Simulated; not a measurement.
The numbers below are computed, except where a source is named.
Rn V, 82 electrons, occupied as [Hg] 6p2.

Code: a radial shooting solver on a logarithmic mesh with Libxc functionals. Model: Dirac Kohn-Sham, LB94 model potential, spin-unpolarised, spherical densities, finite nucleus; open shells fill j = l - 1/2 first; Fermi nuclear charge, rms radius 5.6915 fm.

Energy parts (hartree):
part                   energy
kinetic            28042.6123
electron-nucleus  -60110.0419
Hartree             8882.6829
(The LB94 potential has no energy functional, so no total or exchange-correlation energy is given.)

Orbitals (lengths in bohr, moments of r in powers of bohr):
1s1/2: occ. 2; eigenvalue (hartree) -3627.616; <r^4> 2.772e-07
2s1/2: occ. 2; eigenvalue (hartree) -662.1993; <r^4> 0.00003881
2p1/2: occ. 2; eigenvalue (hartree) -638.0596; <r^4> 0.00002253
2p3/2: occ. 4; eigenvalue (hartree) -536.2306; <r^4> 0.00003861
3s1/2: occ. 2; eigenvalue (hartree) -164.0508; <r^4> 0.001389
3p1/2: occ. 2; eigenvalue (hartree) -152.8914; <r^4> 0.001190
3p3/2: occ. 4; eigenvalue (hartree) -129.8856; <r^4> 0.001762
3d3/2: occ. 4; eigenvalue (hartree) -111.4818; <r^4> 0.001138
3d5/2: occ. 6; eigenvalue (hartree) -106.6573; <r^4> 0.001277
4s1/2: occ. 2; eigenvalue (hartree) -40.51186; <r^4> 0.02971
4p1/2: occ. 2; eigenvalue (hartree) -35.57532; <r^4> 0.03077
4p3/2: occ. 4; eigenvalue (hartree) -29.83168; <r^4> 0.04441
4d3/2: occ. 4; eigenvalue (hartree) -21.75417; <r^4> 0.04899
4d5/2: occ. 6; eigenvalue (hartree) -20.68075; <r^4> 0.05443
4f5/2: occ. 6; eigenvalue (hartree) -10.14397; <r^4> 0.06846
4f7/2: occ. 8; eigenvalue (hartree) -9.88183; <r^4> 0.07227
5s1/2: occ. 2; eigenvalue (hartree) -9.27774; <r^4> 0.6130
5p1/2: occ. 2; eigenvalue (hartree) -7.47368; <r^4> 0.7787
5p3/2: occ. 4; eigenvalue (hartree) -6.23805; <r^4> 1.165
5d3/2: occ. 4; eigenvalue (hartree) -3.63980; <r^4> 2.418
5d5/2: occ. 6; eigenvalue (hartree) -3.47182; <r^4> 2.738
6s1/2: occ. 2; eigenvalue (hartree) -2.53365; <r^4> 15.75
6p1/2: occ. 2; eigenvalue (hartree) -2.04321; <r^4> 24.85
6p3/2: occ. 0; eigenvalue (hartree) -1.83819; <r^4> 35.77
5f5/2: occ. 0; eigenvalue (hartree) -1.15768; <r^4> 40.52
7s1/2: occ. 0; eigenvalue (hartree) -1.15455; <r^4> 224.4
5f7/2: occ. 0; eigenvalue (hartree) -1.14766; <r^4> 42.52

The highest occupied level is 6p1/2 at -55.599 eV. The electron density at the nucleus is 3.763e+06 e/bohr^3. The density falls to 0.001 e/bohr^3 at r = 3.41 bohr. For comparison, the ionisation energy in NIST's Atomic Spectra Database is 53 eV (theoretical). In exact Kohn-Sham theory the highest level is minus the ionisation energy, but local and semilocal functionals leave it too shallow, through self-interaction and a potential that decays too fast; potentials with the right tail come closer.

Beside tabulated values, note that spin-unpolarised runs miss the spin-polarisation part of the exchange energy of open shells.

The calculation behind this took 0.21 s of wall time on one thread (processor not recorded).
